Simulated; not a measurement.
`BC(=C)Cl` and `C=C(Cl)Br` differ in one atom or group.

PBE0-D4/def2-TZVP geometries, multiplicity 1.

Scalar relativity is left out up to krypton.

```csv
property,`BC(=C)Cl`
HOMO–LUMO gap (PBE0/def2-TZVPP) / eV,5.40
HOMO–LUMO gap (B3LYP/def2-TZVPP) / eV,4.96
HOMO energy (PBE/def2-TZVPP) / eV,-6.76
LUMO energy (PBE0/def2-TZVPP) / eV,-2.48
size of the dipole moment (PBE/def2-TZVPP) / D,1.66
LUMO energy (PBE/def2-TZVPP) / eV,-3.45
```

(1) What does the change do to each property? (Best estimate.)

Results:

(1) The calculation gave: 
```json
{"property": "HOMO–LUMO gap (PBE0/def2-TZVPP) / eV", "`C=C(Cl)Br`": "6.86", "shift": "1.46"}
{"property": "HOMO–LUMO gap (B3LYP/def2-TZVPP) / eV", "`C=C(Cl)Br`": "6.41", "shift": "1.45"}
{"property": "HOMO energy (PBE/def2-TZVPP) / eV", "`C=C(Cl)Br`": "-6.36", "shift": "0.40"}
{"property": "LUMO energy (PBE0/def2-TZVPP) / eV", "`C=C(Cl)Br`": "-0.66", "shift": "1.82"}
{"property": "size of the dipole moment (PBE/def2-TZVPP) / D", "`C=C(Cl)Br`": "1.12", "shift": "-0.54"}
{"property": "LUMO energy (PBE/def2-TZVPP) / eV", "`C=C(Cl)Br`": "-1.61", "shift": "1.84"}
```

With PBE0 the HOMO rises by 0.36 eV and the LUMO rises by 1.82 eV, so the gap widens by about 1.46 eV. PBE moves the HOMO by 0.40 eV and ωB97M-V by 0.36 eV. The zero-point energy changes by -54.1 kJ/mol with -6 modes. Dipoles are sizes alone; their direction can turn.

B3LYP here is the variant with VWN-RPA as its local correlation; programs differ in this.

Spin–orbit coupling is left out; it splits and shifts lone-pair levels of the heavy atoms by tenths of an eV.

Positive LUMOs are unbound, so they and the gaps depend on the basis.

Wall-clock times of runs on species here (6 to 8 atoms): PBE0-D4/def2-TZVPP single point (2 runs), 1.8 to 2.8 s each; B97M-V/def2-TZVPP single point (2 runs), 4 to 10 s each; wB97M-V/def2-TZVPP single point (2 runs), 6 to 11 s each; PBE0-D4/def2-TZVP relaxation (2 runs), 13 to 21 s each; PBE0-D4/def2-TZVP vibrational analysis (2 runs), 54 to 99 s each. They ran on 2 threads of Arm Neoverse V1 (where recorded). Some hosts were shared, and the program was a development build.
